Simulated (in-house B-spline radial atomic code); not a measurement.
**Ionising Rf7+ with different functionals**

Computed with a B-spline radial code for spherical atoms: four-component Dirac-Coulomb Hamiltonian, Fermi nucleus of rms radius 5.95324 fm, spin-restricted, spherical fractional occupations for the functionals. The ionisation energy is the difference of two self-consistent energies, [Rn] 5f11 → [Rn] 5f10, without Breit or QED terms; ε is the level of the shell that loses the electron (mean over j). The electron is taken from both j subshells in proportion to 2j + 1, so the result is a j average, not the step between ground levels.

Hybrids are left out here: with spherical fractional occupations of an open shell their exact exchange keeps a self-interaction that integer-occupation calculations don't have.

```tsv
method	rung	ΔSCF (eV)	-ε(5f) (eV)
LDA VWN5	LDA	127.47	116.46
relativistic LDA	LDA	127.74	116.73
LDA PW92	LDA	127.46	116.45
LDA exchange-only	LDA	125.38	114.39
PBE	GGA	127.22	116.21
PBEsol	GGA	127.24	116.23
BLYP	GGA	126.88	115.88
RPBE	GGA	127.18	116.16
PW91	GGA	127.30	116.29
BP86	GGA	127.30	116.29
AM05	GGA	127.29	116.28
OLYP	GGA	128.00	116.95
```

Question: How do they compare with the NIST value?

Answer: NIST lists 119 eV ± 2.1 (tabulated theory, ground level to ground level). Errors run from +6.38 to +9.00 eV. The correlated functionals all miss on the same side by more than they spread, so the cause is common to them (Breit-QED terms, spin polarisation, the choice among j levels, multiplet and fine-structure energies, or a listed next ion that isn't the cheapest removal here) and closeness doesn't rank the functionals.

Cost: 12 timed runs behind this needed 2.5 to 2.7 s of wall time each (median 2.6 s), on one thread (processor not recorded).
